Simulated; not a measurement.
A set of 12 reactions (ligand exchange), with CCSD(T)/CBS values in kJ/mol:

```json
{"reaction": "`COB(S)Cl` + NH₃ → `NB(S)Cl` + CH₃OH", "ΔE": "22.9"}
{"reaction": "`CB[SiH2]N` + `CNC` → `CBN(C)C` + `N[SiH3]`", "ΔE": "-176.8"}
{"reaction": "`C[SiH2][Si](F)(F)F` + `PS` → `C[SiH2]SP` + `F[SiH](F)F`", "ΔE": "-75.0"}
{"reaction": "`FC([SiH3])CCl` + `[CH3][AlH][TeH]` → `[CH3][AlH][Te][SiH3]` + `FCCCl`", "ΔE": "-90.5"}
{"reaction": "`C[SiH2][Si](F)(F)F` + `C=CS` → `C=CS[Si](F)(F)F` + `C[SiH3]`", "ΔE": "-60.8"}
{"reaction": "`[OH][Mg][O][SiH3]` + `[OH][Al]([F])[F]` → `[F][Al]([F])[O][SiH3]` + `[OH][Mg][OH]`", "ΔE": "17.3"}
{"reaction": "`[SiH3][O][Al]([Cl])[Cl]` + `C[O][Sc]([OH])[Cl]` → `C[O][Sc]([Cl])[O][SiH3]` + `[OH][Al]([Cl])[Cl]`", "ΔE": "-5.0"}
{"reaction": "`N[SiH]([SiH3])[SnH3]` + `OB(O[SiH3])O[SiH3]` → `[SiH3]OB(O[SiH3])O[SiH3]` + `N[SiH2][SnH3]`", "ΔE": "-99.3"}
{"reaction": "`C[O][SnH]([NH2])[F]` + CH₃OH → `C[O][SnH]([NH2])[O]C` + H–F", "ΔE": "36.4"}
{"reaction": "`B[CH](O)[GeH3]` + `CO[SiH2]N` → `BN[SiH2]OC` + `O[CH2][GeH3]`", "ΔE": "-109.5"}
{"reaction": "`B/C=C/B` + `CN[SiH2]F` → `BN(C)[SiH2]F` + `BC=C`", "ΔE": "-126.3"}
{"reaction": "`[SiH3][CH2][GeH2][Cl]` + `OB(O)O` → `OB(O)O[SiH3]` + `[CH3][GeH2][Cl]`", "ΔE": "-86.4"}
```

Isolated molecules relaxed with PBE0-D4/def2-TZVP; ΔE leaves out vibrations. CBS: MP2 limit from def2 TZ/QZ plus the TZ coupled-cluster correction, frozen cores. Small cases extrapolate CCSD(T) itself. DFT in def2-TZVPP. B3LYP here is the variant with VWN-RPA as its local correlation; programs differ in this. Elements past krypton have def2 core potentials. For Ge, Mg, Sc, Sn, Te outer-core shells are correlated without core-valence functions, which leaves a few kJ/mol of doubt a bond. Scalar relativity is left out up to krypton. One conformer a species, not always the lowest.

Task: Give the mean, mean absolute and largest difference (level minus CCSD(T)/CBS, kJ/mol) for: r2SCAN-D4, PBE0-D4, B3LYP-D4, B2PLYP, PBE, r2SCAN, PBE0, HF/def2-TZVPP, CCSD/def2-TZVPP, CCSD(T)/def2-TZVPP, HF/def2-QZVPP, MP2/def2-QZVPP, SCS-MP2/def2-QZVPP, MP2/CBS(def2). (Estimate.)

Result: Computed: 
```
             level  mean  mean absolute  largest
         r2SCAN-D4   4.3            4.6     12.8
           PBE0-D4   5.9            7.0     19.7
          B3LYP-D4   2.5            3.9      9.3
            B2PLYP   0.4            4.1     10.5
               PBE  10.3           11.2     26.3
            r2SCAN   4.5            4.9     13.7
              PBE0   6.6            7.7     17.7
     HF/def2-TZVPP  -4.9           12.4    -33.7
   CCSD/def2-TZVPP  -0.5            2.7     -7.6
CCSD(T)/def2-TZVPP  -0.1            1.6      4.3
     HF/def2-QZVPP  -5.2           12.9    -34.3
    MP2/def2-QZVPP  -4.0            4.3    -12.2
SCS-MP2/def2-QZVPP  -3.8            4.5    -13.4
     MP2/CBS(def2)  -3.9            4.2    -12.8
```

The largest T1 diagnostic in the set is 0.015, for `C[O][Sc]([OH])[Cl]` (customary mark 0.02).

CCSD(T)/CBS is a level of theory with its own doubt, and the functionals carry their triple-zeta basis error, so these figures describe this set and don't rank the functionals.

Wall-clock times of runs on species here (2 to 16 atoms): PBE0-D4/def2-TZVPP single point (46 runs), 0.15 to 13 s each on 2 to 4 threads, plus one NVIDIA H100 GPU for 5 of the runs; B3LYP-D4/def2-TZVPP single point (46 runs), 0.25 to 12 s each on 2 to 4 threads, plus one NVIDIA H100 GPU for 5 of the runs; MP2/def2-QZVPP single point (33 runs), 4.7 to 42 s each on 2 to 4 threads, plus one NVIDIA H100 GPU for 6 of the runs; CCSD(T)/def2-TZVPP single point (46 runs), 0.25 s to 9.4 min each on 2 to 4 threads, plus one NVIDIA H100 GPU for 14 of the runs; CCSD(T)/def2-QZVPP single point (12 runs), 0.75 s to 5.6 min each on 2 to 4 threads, plus one NVIDIA H100 GPU for 5 of the runs; PBE0-D4/def2-TZVP vibrational analysis (34 runs), 1.2 s to 4.8 min each on 2 to 4 threads, plus one NVIDIA H100 GPU for 4 of the runs. They ran on various AMD EPYC, Arm Neoverse and Intel Xeon processors (where recorded). Some hosts and some GPUs were shared, and the program was a development build.
